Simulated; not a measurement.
Reactions of C₂H₅Ga (`C=[CH][GaH2]`).

Gas-phase electronic energies from the program, PBE0-D4/def2-TZVP geometries. CBS: MP2 limit from def2 TZ/QZ plus the TZ coupled-cluster correction, frozen cores. This one scheme is used for every species. Elements past krypton have def2 core potentials. For Ga, Ge, Sn outer-core shells are correlated without core-valence functions, which leaves a few kJ/mol of doubt a bond. Scalar relativity is left out up to krypton. One conformer a species, not always the lowest. Close contacts that the SMILES don't draw, and that count in the energies: Ga···S 2.53 Å in `S[PH][GaH2]`; Ga···S 2.69 Å in `C=C(S)[CH2][GaH2]`.

Q: Order these by ΔE at CCSD(T)/CBS, lowest first. (Estimate.)
A. `C=[CH][GaH2]` + `CB(N)[SiH2]Cl` → `C=[CH][GaH][Cl]` + `CB(N)[SiH3]`
B. `C=[CH][GaH2]` + `C=C(S)CF` → `C=C(S)[CH2][GaH2]` + `C=CF`
C. `C=[CH][GaH2]` + `O[CH2][GeH2][SiH3]` → `[SiH3][GeH2][GaH2]` + `C=CCO`
D. `C=[CH][GaH2]` + `PS` → `S[PH][GaH2]` + `C=C`
E. `C=[CH][GaH2]` + `[SnH3][SnH3]` → `[GaH2][SnH3]` + `C=[CH][SnH3]`
F. `C=[CH][GaH2]` + `FCNCF` → `C=[CH][GaH][F]` + `CNCF`
G. `C=[CH][GaH2]` + `CCCO` → `C=COCCC` + `[GaH3]`
H. `C=[CH][GaH2]` + `C=N` → `C=[N][GaH2]` + `C=C`

A: F (-1.69 eV), D (-0.68 eV), C (-0.55 eV), A (-0.42 eV), H (-0.31 eV), B (-0.22 eV), E (+0.35 eV), G (+0.47 eV).

Largest T1 diagnostic: 0.017, for `C=[N][GaH2]`.

Wall-clock times of runs on species here: PBE0-D4/def2-TZVP vibrational analysis (18 runs), 11 s to 4.6 min each. They ran on 2 to 4 threads of various AMD EPYC, Arm Neoverse and Intel Xeon processors (where recorded), plus one NVIDIA H100 GPU for one of the runs. Some shared hosts and GPUs; development build.
